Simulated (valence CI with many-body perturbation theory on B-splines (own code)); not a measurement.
# E1 line list for Ra⁸²⁺

Method: relativistic CI+MBPT: four valence electrons over a frozen Dirac-Fock core [He], a basis of 11 s, 11 p, 10 d, 8 f, 5 g, 2 h functions for each j, with the one-electron correlation potential Σ1, the two-electron term Σ2, the three-electron term Σ3, Breit, model QED; selected CI, second order for the rest, scaled by the run's own slope (own B-spline code, finite nucleus).

No measured spectrum was set against this ion. As an estimate, large intervals hold to a few tenths of a per cent, small ones and those within an open d or f shell to about a per cent. Among the levels kept, up to 1100 cm⁻¹ of a level comes from second order outside the variational space, and about a tenth of that is noise between levels of different J, which matters for small intervals.

Lines 51 to 100 of 600 in falling wavelength, among levels below 1690.2 Ry, chosen from the strongest by gf and those to the six lowest levels. Wavelengths and rates use the calculated energies. Electric multipoles are in the length gauge, E1 and E2 with the static RPA response of the core. Weak lines are less certain than strong ones. Lines between different terms over intervals too small for the method are left out, as are lines whose strength nearly cancels. The highest levels of a list are the least certain.

Levels are named by their leading jj configuration (3d3/2^4 stands for four electrons in 3d with j = 3/2), which in mixed levels can hold well under half, so a name can repeat and another be missing. Letters in brackets count levels of one name in rising energy.

```tsv
λ vac (Å)	Upper	Lower	A (s⁻¹)	S (a.u.)
35.46	(2s 2p1/2 2p3/2 3d5/2) J=2 [b]	(2s 2p1/2 2p3/2 3p3/2) J=2 [b]	1.14e+11	1.25e-02
34.72	(2p1/2^2 2p3/2 3d5/2) J=3	(2p1/2^2 2p3/2 3p3/2) J=3	5.06e+10	7.33e-03
34.25	(2s 2p1/2 2p3/2^2) J=3	(2s^2 2p3/2^2) J=2	2.24e+10	3.11e-03
34.24	(2s 2p1/2 2p3/2 3d5/2) J=3 [a]	(2s 2p1/2 2p3/2 3p3/2) J=3 [a]	4.55e+10	6.31e-03
33.79	(2s 2p1/2^2 4d3/2) J=2	(2s^2 2p1/2 4d3/2) J=1	6.47e+10	6.16e-03
33.73	(2s 2p1/2 2p3/2 3d5/2) J=4 [b]	(2s 2p1/2 2p3/2 3p3/2) J=4	6.50e+10	1.11e-02
33.33	(2s 2p1/2 2p3/2 3d5/2) J=1 [a]	(2s 2p1/2 2p3/2 3p3/2) J=1 [a]	1.28e+11	7.00e-03
33.08	(2s 2p1/2^2 4p3/2) J=2	(2s^2 2p1/2 4p3/2) J=1	1.18e+11	1.06e-02
33.01	(2p1/2^2 2p3/2 3d5/2) J=1	(2p1/2^2 2p3/2 3p3/2) J=1	1.50e+11	7.96e-03
32.36	(2s^2 2p3/2 3d5/2) J=1	(2s^2 2p3/2 3p3/2) J=1	1.44e+11	7.21e-03
32.36	(2s 2p1/2^2 3p3/2) J=2	(2s^2 2p1/2 3p3/2) J=1	9.68e+10	8.09e-03
31.78	(2s 2p1/2^2 2p3/2) J=2	(2s^2 2p1/2 2p3/2) J=2	2.39e+10	1.89e-03
31.77	(2p1/2^2 2p3/2 3p3/2) J=3	(2s 2p1/2 2p3/2 3p3/2) J=2 [c]	9.37e+10	1.04e-02
30.43	(2s 2p1/2^2 2p3/2) J=2	(2s^2 2p1/2 2p3/2) J=1	2.91e+10	2.02e-03
29.09	(2s^2 2p1/2 4d3/2) J=1	(2s^2 2p1/2 4p1/2) J=0	1.07e+12	3.89e-02
28.62	(2s 2p1/2^2 4d3/2) J=1	(2s 2p1/2^2 4p1/2) J=1	5.71e+11	1.98e-02
28.58	(2s 2p1/2^2 4d3/2) J=1	(2s 2p1/2^2 4p1/2) J=0	1.12e+12	3.86e-02
28.50	(2s^2 2p1/2 4d3/2) J=2	(2s^2 2p1/2 4p1/2) J=1	1.67e+12	9.55e-02
28.48	(2s 2p1/2^2 4d3/2) J=2	(2s 2p1/2^2 4p1/2) J=1	1.61e+12	9.18e-02
28.20	(2s 2p1/2^2 4p3/2) J=1	(2s 2p1/2^2 4s) J=0	1.37e+12	4.54e-02
27.77	(2s^2 2p1/2 4d3/2) J=1	(2s^2 2p1/2 4p1/2) J=1	6.45e+11	2.05e-02
27.53	(2s^2 2p1/2 4p3/2) J=2	(2s^2 2p1/2 4s) J=1	2.17e+12	1.12e-01
27.51	(2s^2 2p1/2 4p3/2) J=1	(2s^2 2p1/2 4s) J=1	7.63e+11	2.35e-02
27.39	(2s^2 2p1/2 4p3/2) J=1	(2s^2 2p1/2 4s) J=0	1.48e+12	4.51e-02
27.32	(2s 2p1/2^2 4p3/2) J=2	(2s 2p1/2^2 4s) J=1	2.07e+12	1.04e-01
27.15	(2s 2p1/2^2 4p3/2) J=1	(2s 2p1/2^2 4s) J=1	7.61e+11	2.26e-02
25.86	(2s 2p1/2 2p3/2^2) J=1 [a]	(2s^2 2p3/2^2) J=2	4.79e+10	1.23e-03
25.54	(2s 2p1/2 2p3/2^2) J=2 [b]	(2s^2 2p3/2^2) J=2	3.68e+10	1.51e-03
25.29	(2p1/2^2 2p3/2 3d3/2) J=3	(2s 2p1/2 2p3/2 3d3/2) J=4	1.10e+11	6.17e-03
25.12	(2p1/2^2 2p3/2 3d5/2) J=3	(2s 2p1/2 2p3/2 3d5/2) J=4 [b]	8.77e+10	4.80e-03
25.12	(2p1/2^2 2p3/2 3d5/2) J=4	(2s 2p1/2 2p3/2 3d5/2) J=5	1.12e+11	7.86e-03
24.95	(2p1/2^2 2p3/2 3p1/2) J=2	(2s 2p1/2 2p3/2 3p1/2) J=3	1.26e+11	4.82e-03
24.69	(2s 2p1/2^2 2p3/2) J=1	(2s^2 2p1/2 2p3/2) J=2	8.72e+10	1.94e-03
23.87	(2s 2p1/2^2 2p3/2) J=1	(2s^2 2p1/2 2p3/2) J=1	1.90e+10	3.83e-04
22.37	(2p1/2^2 2p3/2^2) J=2	(2s 2p1/2 2p3/2^2) J=3	1.64e+11	4.54e-03
12.54	(2s 2p1/2 2p3/2 3p3/2) J=3 [b]	(2s 2p1/2 2p3/2 3s) J=2 [c]	3.48e+11	2.37e-03
12.32	(2s 2p1/2 2p3/2 3d5/2) J=3 [c]	(2p1/2^2 2p3/2 3s) J=2	4.97e+11	3.21e-03
12.28	(2s^2 2p3/2 3d5/2) J=3	(2s 2p1/2 2p3/2 3s) J=2 [c]	4.43e+11	2.83e-03
12.25	(2s 2p1/2 2p3/2 3d3/2) J=3 [b]	(2s 2p1/2 2p3/2 3p1/2) J=2 [b]	2.49e+12	1.58e-02
12.21	(2s 2p1/2 2p3/2 3d3/2) J=2 [d]	(2s 2p1/2 2p3/2 3p1/2) J=1 [c]	3.34e+12	1.50e-02
12.20	(2s 2p1/2 2p3/2 3d3/2) J=1 [d]	(2s 2p1/2 2p3/2 3p1/2) J=1 [c]	2.76e+12	7.44e-03
12.17	(2s^2 2p1/2 3d3/2) J=1	(2s^2 2p1/2 3p1/2) J=0	3.27e+12	8.72e-03
12.14	(2s 2p1/2 2p3/2 3d3/2) J=2 [b]	(2s 2p1/2 2p3/2 3p1/2) J=2 [b]	3.45e+12	1.52e-02
12.09	(2s 2p1/2 2p3/2 3d3/2) J=3 [a]	(2s 2p1/2 2p3/2 3p1/2) J=3	4.58e+11	2.80e-03
12.07	(2s 2p1/2 2p3/2 3d3/2) J=0 [b]	(2s 2p1/2 2p3/2 3p1/2) J=1 [c]	3.35e+12	2.90e-03
12.01	(2s 2p1/2 2p3/2 3p3/2) J=2 [a]	(2s 2p1/2 2p3/2 3s) J=2 [b]	8.49e+11	3.63e-03
11.99	(2s 2p1/2 2p3/2 3d3/2) J=1 [b]	(2s 2p1/2 2p3/2 3p1/2) J=2 [b]	4.51e+12	1.15e-02
11.89	(2s^2 2p1/2 3d5/2) J=2	(2s 2p1/2^2 3s) J=1	6.75e+11	2.80e-03
11.89	(2s^2 2p3/2 3d3/2) J=2	(2s^2 2p3/2 3p1/2) J=2	2.58e+12	1.07e-02
11.88	(2s^2 2p3/2 3d3/2) J=2	(2s^2 2p3/2 3p1/2) J=1	2.65e+12	1.10e-02
```

The calculation behind this took 90 s of wall time on one thread of Arm Neoverse V2. The host was shared with other jobs.
